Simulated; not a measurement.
Reactions of `CC1=C(O)C1`.

Calculated with an electronic-structure code (gas phase, PBE0-D4/def2-TZVP geometries, no zero-point term in ΔE). CCSD(T)/CBS is the MP2 limit (def2-TZVPP, def2-QZVPP) plus CCSD(T) − MP2 in def2-TZVPP, frozen cores. This one scheme is used for every species, atoms too. Open shells (•) are unrestricted, without spin–orbit coupling. Spin–orbit coupling would lower the free atoms: a little for C, O. Elements past krypton have def2 core potentials. For Sn outer-core shells are correlated without core-valence functions, so the limit isn't a true one: a few kJ/mol of doubt a bond, and 10 to 20 or more in all where bonds break to atoms. Each species was taken in one conformer, which may not be the lowest.

(1) Order these by ΔE at CCSD(T)/CBS, lowest first. (An estimate is asked.)
A. `CC1=C(O)C1` → `[CH2]` (triplet) + `OC1=CC1`
B. `CC1=C(O)C1` → `C=CC(=C)O`
C. `CC1=C(O)C1` → 4 C• + 6 H• + O•
D. `CC1=C(O)C1` + NH₃ → `NC1=C(O)C1` + CH₄
E. `CC1=C(O)C1` → `C#COCC`
F. `CC1=C(O)C1` + `[OH][SnH2][F]` → `C[O][SnH2][F]` + `OC1=CC1`
G. `CC1=C(O)C1` → `CC1(O)C=C1`

Largest T1 diagnostic: 0.014, for `[OH][SnH2][F]`.

Answers

(1) B (-148.2 kJ/mol), G (-9.6 kJ/mol), E (+0.5 kJ/mol), D (+26.7 kJ/mol), F (+74.5 kJ/mol), A (+451.2 kJ/mol), C (+4520.0 kJ/mol).

Wall times of runs on species here (3 to 11 atoms): PBE0-D4/def2-TZVPP single point (11 runs), 0.25 to 4.2 s each; PBE0-D4/def2-TZVP vibrational analysis (8 runs), 1.7 s to 3.5 min each. They ran on 2 to 4 threads of various AMD EPYC, Arm Neoverse and Intel Xeon processors (where recorded). Some hosts were shared, and the program was a development build.
